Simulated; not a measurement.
Reaction (ligand exchange at the Si–S bond): `C[SiH](C)S[SiH2]Cl` + `[NH2][GaH2]` → `C[SiH](C)[NH][GaH2]` + `S[SiH2]Cl`

Isolated molecules relaxed with PBE0-D4/def2-TZVP; ΔE leaves out vibrations. CCSD(T)/CBS is the MP2 limit (def2-TZVPP, def2-QZVPP) plus CCSD(T) − MP2 in def2-TZVPP, frozen cores. Functionals use def2-TZVPP. B3LYP here is the variant with VWN-RPA as its local correlation; programs differ in this. For Ga outer-core shells are correlated without core-valence functions, which leaves a few kJ/mol of doubt a bond. Scalar relativity is left out up to krypton. Each species was taken in one conformer, which may not be the lowest.

`C[SiH](C)S[SiH2]Cl`:

Z-matrix (Å, degrees):
```
C
Si 1 1.862
H 1 1.092 2 110.7
H 1 1.094 2 110.2 3 120.1
H 1 1.092 2 110.8 3 -120.1
C 2 1.865 1 111.9 3 -59.9
S 2 2.168 1 109.8 3 65.2
H 2 1.487 1 110.2 3 177.3
H 6 1.094 2 108.9 1 -63.5
H 6 1.092 2 111.8 1 55.4
H 6 1.092 2 111.6 1 177.2
Si 7 2.106 2 102.1 1 -89.2
Cl 12 2.065 7 113.1 2 57.2
H 12 1.479 7 106.8 2 175.6
H 12 1.479 7 112.5 2 -62.2
```

`[NH2][GaH2]`:

Cartesian coordinates in Å:
```
N -0.101 -0.934 0.162
Ga 0.091 0.843 -0.146
H -0.744 -1.324 0.829
H 0.424 -1.647 -0.315
H -0.812 1.802 0.693
H 1.141 1.260 -1.223
```

`C[SiH](C)[NH][GaH2]`:

```xyz
15

C    -1.228    0.275   -1.725
Si    0.186   -0.350   -0.672
C     1.347    1.045   -0.239
N    -0.400   -1.086    0.782
Ga   -0.080   -0.719    2.545
H    -1.923   -0.533   -1.971
H    -1.790    1.054   -1.203
H    -0.860    0.692   -2.666
H     0.931   -1.361   -1.484
H     0.843    1.825    0.337
H     1.729    1.501   -1.157
H     2.203    0.697    0.343
H    -1.024   -1.870    0.639
H     0.875    0.466    2.890
H    -0.808   -1.636    3.582
```

`S[SiH2]Cl`:

Z-matrix (Å, degrees):
```
Si
Cl 1 2.054
S 1 2.120 2 112.9
H 1 1.478 2 108.5 3 -116.6
H 1 1.479 2 106.5 3 122.3
H 3 1.344 1 94.3 2 70.4
```

```tsv
level	ΔE (eV)
PBE-D4	0.24
ωB97M-V	0.16
B2PLYP	0.09
B3LYP	0.07
```

Question: What does CCSD(T)/CBS give? (Best estimate.)

Answer: The calculation gave: +0.15 eV. The listed levels differ from it by 0.09, 0.01, -0.06, -0.08 eV.

Largest T1 diagnostic among the species: 0.014.

The D4 term adds +0.09 eV with B3LYP and +0.05 eV with PBE0; it sums over pairs of atoms, weighted by their polarisabilities, and B3LYP, whose exchange is more repulsive, gets the larger term. In def2-TZVPP, CCSD(T) changes the Hartree–Fock value by +0.10 eV (the triples alone add +0.03 eV) and MP2 changes it by +0.17 eV.

CCSD(T)/CBS has its own doubt, a few kJ/mol and more with outer-core shells, so smaller differences from it don't rank the levels.

Wall times of runs on species here (6 to 15 atoms): PBE0-D4/def2-TZVPP single point (4 runs), 0.45 to 12 s each on 2 to 4 threads, plus one NVIDIA H100 GPU for 2 of the runs; PBE-D4/def2-TZVPP single point (4 runs), 0.4 to 11 s each on 2 to 4 threads, plus one NVIDIA H100 GPU for 2 of the runs; wB97M-V/def2-TZVPP single point (4 runs), 1.4 to 16 s each on 2 to 4 threads, plus one NVIDIA H100 GPU for 2 of the runs; MP2/def2-QZVPP single point (3 runs), 8 to 17 s each on 2 threads, plus one NVIDIA H100 GPU for 2 of the runs; CCSD(T)/def2-QZVPP single point, 34 s on 4 threads; PBE0-D4/def2-TZVP vibrational analysis (3 runs), 11 s to 4.5 min each on 2 to 4 threads, plus one NVIDIA H100 GPU for one of the runs. They ran on AMD EPYC 7R13 or AMD EPYC 9R45 (where recorded). Some hosts and some GPUs were shared with other jobs. The program was a development build.
